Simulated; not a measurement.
Two members of one family (Series SiX4), computed with an electronic-structure code in the gas phase. The two geometries come from different levels. Binding counts from free atoms in the multiplicity of their measured ground term, without zero-point energy. A dash marks a value that wasn't run or was left out as unsound. The structures are stationary points that may keep the symmetry of their start. Remarks come from the PBE and PBE0 runs and from stability tests at other levels; not every state was tested. HOMO above LUMO (over both spins in singlets and doublets, within one spin in higher multiplets; at PBE or PBE0), or a gap under 0.15 eV within one spin, warns that the state may not be the lowest or that an electron is smeared out.

First: Si(NCO)4 (singlet, charge 0, r2SCAN-D4/def2-SVP geometry).

Cartesian coordinates in Å:
```
Si 0.000 0.000 0.000
N -0.248 1.587 0.542
C -0.427 2.706 0.943
O -0.599 3.796 1.332
N 0.361 0.019 -1.657
C 0.618 0.014 -2.832
O 0.867 0.011 -3.973
N -1.404 -0.913 0.261
C -2.408 -1.552 0.433
O -3.384 -2.173 0.602
N 1.291 -0.693 0.852
C 2.217 -1.169 1.455
O 3.115 -1.633 2.041
```

| level | HOMO (eV) | LUMO (eV) | gap (eV) | vertical IE (eV) | vertical triplet (eV) | binding per atom (eV) |
| --- | --- | --- | --- | --- | --- | --- |
| PBE-D4/def2-SVP | -7.51 | -1.29 | 6.22 | – | – | 6.17 |
| PBE-D4/def2-TZVP | -7.72 | -1.57 | 6.15 | 10.00 | 5.99 | 6.08 |
| r2SCAN-D4/def2-TZVP | -8.04 | -1.29 | 6.75 | – | 6.31 | 5.75 |
| PBE0-D4/def2-SVP | -9.00 | -0.39 | 8.61 | – | – | 5.82 |
| PBE0-D4/def2-TZVP | -9.14 | -0.62 | 8.52 | 10.72 | – | 5.76 |

Remarks: gap within one spin near zero at PBE or PBE0 (+1 doublet), gap within one spin near zero at PBE or PBE0 (triplet).

Second: Si(SiH3)4 (singlet, charge 0, PBE-D4/def2-SVP geometry).

```xyz
17

Si    0.001   -0.002    0.000
Si    0.844   -0.567    2.119
H     1.783   -1.740    2.009
H    -0.283   -0.935    3.049
H     1.595    0.598    2.707
Si    1.782    0.543   -1.431
H     1.261    0.931   -2.789
H     2.707   -0.636   -1.587
H     2.565    1.700   -0.867
Si   -1.437    1.848    0.196
H    -2.574    1.529    1.131
H    -2.005    2.209   -1.151
H    -0.685    3.036    0.737
Si   -1.190   -1.826   -0.884
H    -0.291   -3.029   -1.001
H    -1.723   -1.485   -2.251
H    -2.349   -2.173    0.013
```

Question: Estimate how these quantities change from the first to the second (second minus first).

Answer: 
| level | Δ HOMO (eV) | Δ LUMO (eV) | Δ gap (eV) | Δ vertical IE (eV) | Δ vertical triplet (eV) | Δ binding per atom (eV) |
| --- | --- | --- | --- | --- | --- | --- |
| PBE-D4/def2-SVP | 0.53 | 0.36 | -0.17 | – | – | -3.21 |
| PBE-D4/def2-TZVP | 0.75 | 0.39 | -0.36 | -0.74 | -0.57 | -3.13 |
| r2SCAN-D4/def2-TZVP | 0.83 | 0.32 | -0.51 | – | -0.73 | -2.75 |
| PBE0-D4/def2-SVP | 0.94 | 0.21 | -0.73 | – | – | -2.87 |
| PBE0-D4/def2-TZVP | 1.13 | 0.22 | -0.91 | -1.17 | – | -2.80 |

Remarks: gap within one spin near zero at PBE or PBE0 (+1 doublet).

Wall time of the runs: PBE-D4/def2-SVP single point (2 runs, 13 to 17 atoms), 2.4 to 2.7 s each on 2 threads; PBE0-D4/def2-SVP single point (2 runs, 13 to 17 atoms), 3.6 to 4.9 s each on 2 threads; PBE-D4/def2-TZVP single point (7 runs, 13 to 17 atoms), 2.4 to 30 s each on 2 threads, plus one NVIDIA H100 GPU for 4 of the runs; PBE0-D4/def2-TZVP single point (7 runs, 13 to 17 atoms), 2.2 to 64 s each on 2 threads, plus one NVIDIA H100 GPU for 4 of the runs; r2SCAN-D4/def2-TZVP single point (4 runs, 13 to 17 atoms), 2.2 to 97 s each on 2 threads, plus one NVIDIA H100 GPU for 2 of the runs; PBE-D4/def2-SVP relaxation (17 atoms), 17 s on 2 threads; r2SCAN-D4/def2-SVP relaxation (13 atoms), 21 s on one NVIDIA H100 GPU, with 2 threads. They ran on 2 threads of AMD EPYC 7R13, plus one NVIDIA H100 GPU for 11 of the runs. Each time covers all that its run computed. The hosts and some GPUs were shared, and the program was a development build.
